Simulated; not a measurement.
Consider the redistribution: `[NH2][GeH2][SiH2]F` + `OB(Cl)CCl` → `[NH2][GeH2][SiH2]Cl` + `OB(Cl)CF`.

Calculated with an electronic-structure code (gas phase, PBE0-D4/def2-TZVP geometries, no zero-point term in ΔE). CCSD(T)/CBS is the MP2 limit (def2-TZVPP, def2-QZVPP) plus CCSD(T) − MP2 in def2-TZVPP, frozen cores. DFT in def2-TZVPP. B3LYP here is the variant with VWN-RPA as its local correlation; programs differ in this. For Ge outer-core shells are correlated without core-valence functions, which leaves a few kJ/mol of doubt a bond. Scalar relativity is left out up to krypton. One conformer a species, not always the lowest.

| level | ΔE (kJ/mol) | difference from CCSD(T)/CBS |
| --- | --- | --- |
| PBE-D4 | 73.9 | -11.6 |
| r2SCAN-D4 | 78.0 | -7.5 |
| PBE0-D4 | 74.1 | -11.4 |
| B3LYP-D4 | 78.1 | -7.4 |
| ωB97X-V | 76.6 | -8.9 |
| ωB97M-V | 78.4 | -7.1 |
| B2PLYP | 82.6 | -2.9 |
| PBE | 74.1 | -11.4 |
| r2SCAN | 78.1 | -7.4 |
| PBE0 | 74.4 | -11.1 |
| B3LYP | 78.5 | -7.0 |
| MP2/def2-TZVPP | 88.4 | 2.9 |
| CCSD(T)/def2-TZVPP | 83.1 | -2.4 |
| SCS-MP2/def2-QZVPP | 88.3 | 2.8 |
| HF/CBS(def2) | 77.7 | -7.8 |
| MP2/CBS(def2) | 90.8 | 5.3 |
| CCSD(T)/CBS | 85.5 | 0 |

Largest T1 diagnostic among the species: 0.012.

In def2-TZVPP, CCSD(T) changes the Hartree–Fock value by +7.7 kJ/mol (the triples alone add +1.2 kJ/mol) and MP2 changes it by +13.0 kJ/mol.

CCSD(T)/CBS has its own doubt, a few kJ/mol and more with outer-core shells, so smaller differences from it don't rank the levels.

Wall times of runs on species here (8 to 10 atoms): PBE-D4/def2-TZVPP single point (4 runs), 2.5 to 3.9 s each; r2SCAN-D4/def2-TZVPP single point (4 runs), 4.8 to 8.5 s each; MP2/def2-QZVPP single point (4 runs), 19 to 30 s each; CCSD(T)/def2-TZVPP single point (4 runs), 1.9 to 3.1 min each. They ran on 2 to 4 threads of Arm Neoverse V1 or Arm Neoverse V2. The hosts were shared with other jobs. The program was a development build.
